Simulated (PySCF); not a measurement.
Species: 3-chloropyridine, C₅H₄ClN.
SMILES with atom numbers: `[Cl:1][c:2]1[cH:3][cH:4][cH:5][n:6][cH:7]1` (hydrogens: H8 on C3; H9 on C4; H10 on C5; H11 on C7)

Geometry (PBE0-D3(BJ)/def2-TZVP, Å), atoms numbered from 1 in this order:
```xyz
11
C5H4ClN angstrom
Cl     2.7617    0.9791    0.0951
C      1.1645    0.3332    0.0754
C      0.1191    1.0523   -0.4763
C     -1.1398    0.4767   -0.4602
C     -1.2919   -0.7816    0.1021
N     -0.2863   -1.4697    0.6312
C      0.9199   -0.9221    0.6179
H      0.2922    2.0322   -0.9034
H     -1.9915    0.9980   -0.8795
H     -2.2670   -1.2585    0.1292
H      1.7344   -1.4933    1.0526
```

Level: wB97X-D/pcSseg-2 in PySCF, non-relativistic, on one gas-phase PBE0-D3(BJ)/def2-TZVP geometry that isn't relaxed in the solvent. The solvent is an IEF-PCM continuum (van der Waals radii × 1.2). The model holds no explicit solvent molecules, cavitation or dispersion.

Gas phase at wB97X-D/pcSseg-2: HOMO -9.30 eV, LUMO 0.55 eV, dipole 2.10 D.

Q: What does the continuum do to the energy, the frontier levels and the dipole at wB97X-D/pcSseg-2 in chloroform?

A: 
```
   solvent      ε  E(solvent) − E(gas) (kJ/mol)  polarisation term (kJ/mol)  distortion of the solute (kJ/mol)  HOMO (eV)  LUMO (eV)  dipole (D)
chloroform  4.711                        -13.31                      -15.09                               1.78      -9.24       0.63        2.67
```

The polarisation term is half the interaction of the solute with the surface charges that it induces; the rest is the cost of distorting the solute's density. The sum is the electrostatic part of solvation alone.

Q: Which radius a makes the point-dipole formula ΔE = −[(ε − 1)/(2ε + 1)]·μ²/a³ give the value in chloroform, with the gas-phase dipole?

A: μ = 0.828 au and |ΔE| = 0.00507 Eh give a = 1.92 Å; the farthest nucleus lies 2.93 Å from the centroid of the nuclei, so such a sphere wouldn't even hold the nuclei. The formula assumes a rigid point dipole at the centre of a sphere.

Q: Give the dipole vector in the frame of the coordinates (D, pointing from negative to positive charge), gas and chloroform.

A: Gas (-1.20, 1.46, -0.93), solvent (-1.47, 1.89, -1.19). Its length changes by +27 % and its direction by 1°.

Note: wB97X-D ran without an empirical dispersion term, which enters the total energy and its gradient alone.

Of two timed runs behind this (wB97X-D/pcSseg-2 NMR shielding; inputs of 11 atoms), the shorter took 51 s of wall time and the longer 53 s, on one thread of Arm Neoverse V2. The hosts were shared with other jobs.
